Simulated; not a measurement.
Consider the substitution at a C–Ga bond: `C[CH](C)[GaH2]` + `[OH][Zr]([OH])([OH])[Cl]` → `CC(C)[O][Zr]([OH])([OH])[Cl]` + `[GaH3]`.

Calculated with an electronic-structure code (gas phase, PBE0-D4/def2-TZVP geometries, no zero-point term in ΔE). CCSD(T)/CBS adds triple-zeta CCSD(T) − MP2 to the extrapolated MP2 energy (def2 sets, frozen cores). Elements past krypton have def2 core potentials. For Ga, Zr outer-core shells are correlated without core-valence functions, which leaves a few kJ/mol of doubt a bond. Scalar relativity is left out up to krypton. Each species was taken in one conformer, which may not be the lowest.

```json
{"species": "`C[CH](C)[GaH2]`", "MP2/CBS(def2) energy (Eh)": "-2043.42288"}
{"species": "`[OH][Zr]([OH])([OH])[Cl]`", "MP2/CBS(def2) energy (Eh)": "-734.31016"}
{"species": "`CC(C)[O][Zr]([OH])([OH])[Cl]`", "MP2/CBS(def2) energy (Eh)": "-852.03377"}
{"species": "`[GaH3]`", "MP2/CBS(def2) energy (Eh)": "-1925.68460"}
```

(1) Work out ΔE.

Largest T1 diagnostic among the species: 0.016.

Answers

(1) ΔE = (-852.03377) + (-1925.68460) − (-2043.42288) − (-734.31016) = 0.01467 Eh = +38.5 kJ/mol. CCSD(T)/CBS gives +31.3 kJ/mol.

From BLYP to BHLYP (50 % exact exchange), in def2-TZVPP and without D4, ΔE moves by −4.3 kJ/mol. At CCSD(T), def2-SVP lies −30.0 kJ/mol from the extrapolated value and def2-TZVPP −9.3 kJ/mol.

Wall times of runs on species here (4 to 17 atoms): PBE0-D4/def2-TZVPP single point (4 runs), 0.75 to 6.5 s each on 2 to 4 threads, plus one NVIDIA H100 GPU for one of the runs; PBE0-D4/def2-TZVP vibrational analysis (3 runs), 14 s to 2.9 min each on 2 to 4 threads. They ran on various AMD EPYC and Arm Neoverse processors (where recorded). Some hosts and some GPUs were shared, and the program was a development build.
